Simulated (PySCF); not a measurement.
**A survey of $^{33}$S NMR shifts**

[PySCF: GFN2-xTB geometry; GIAO PBE0/pcSseg-1 shieldings; non-relativistic Hamiltonian; in vacuum; one averaged value for each set of equivalent atoms; a single conformation]

Shieldings were converted by a linear fit to measured shifts: $^{33}$S: δ = 158.28 − 0.937σ (rms 33.3 ppm, 20 shifts vs sulfate, solution or neat liquid). Occasional misses reach two or three times the rms, and more in compound classes unlike the fitted ones.

Q: Give the $^{33}$S shifts of `C/C=C\[P@@H](=S)c1ccsc1`, `CC/C=C\[Si@@H](O)SC`, `[SiH3]CP1CCSCC1`, `CSc1ccnc(Cl)c1F`, `C[C@@H]1[C@H]([SiH3])C[P@@]1(C)=S`.

A: 
```json
{"compound": "[CH3:1]/[CH:2]=[CH:3]\\[P@@H:4](=[S:5])[c:6]1[cH:7][cH:8][s:9][cH:10]1", "environment": "S9: aromatic ring sulfur", "δ (ppm)": "-67"}
{"compound": "[CH3:1]/[CH:2]=[CH:3]\\[P@@H:4](=[S:5])[c:6]1[cH:7][cH:8][s:9][cH:10]1", "environment": "S5: sulfur bonded to P", "δ (ppm)": "-557"}
{"compound": "CC/C=C\\[Si@@H](O)SC", "environment": "sulfur bonded to C, Si", "δ (ppm)": "-479"}
{"compound": "[SiH3]CP1CCSCC1", "environment": "sulfide sulfur", "δ (ppm)": "-291"}
{"compound": "CSc1ccnc(Cl)c1F", "environment": "sulfide sulfur", "δ (ppm)": "-308"}
{"compound": "C[C@@H]1[C@H]([SiH3])C[P@@]1(C)=S", "environment": "sulfur bonded to P", "δ (ppm)": "-498"}
```

Q: Match the shifts 647, 34, -288, -396, -519 ppm to `Cc1pcc([SiH3])s1`, `C=CC[Si@](O)(S)CC`, `CC(=S)[C@@H](C)C[SiH](F)F`, `[SiH3]S[C@@H]1CCCCO1`, `C[SiH2]P1CCSCC1`.

A: 647: CC(=S)[C@@H](C)C[SiH](F)F (thione sulfur); 34: Cc1pcc([SiH3])s1 (aromatic ring sulfur); -288: C[SiH2]P1CCSCC1 (sulfide sulfur); -396: [SiH3]S[C@@H]1CCCCO1 (sulfur bonded to C, Si); -519: C=CC[Si@](O)(S)CC (sulfur bonded to Si, H).

Cost: 10 timed runs behind this (PBE0/pcSseg-1 NMR shielding; inputs of 14 to 21 atoms) took 31 s to 2.9 min of wall time each (median 97 s), on one thread of various AMD EPYC, Arm Neoverse and Intel Xeon processors (where recorded). Some hosts were shared, so the times are rough.
